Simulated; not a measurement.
The gradient vanishes at this geometry of GaH3.

```xyz
4

Ga     0.0000     0.0000     0.0000
H      0.6667    -0.4418     1.3492
H     -0.3250     1.5130    -0.2558
H     -0.3418    -1.0712    -1.0935
```
Charge 0, spin multiplicity 1.

### Question
Minimum or saddle, according to PBE0/def2-TZVP, unrestricted?

### Answer
Minimum. Vibrational wavenumbers (cm⁻¹): 724, 760, 760, 1978, 1979, 1979. No other multiplicity that converged ends lower. At this point <S²> = 0.00.
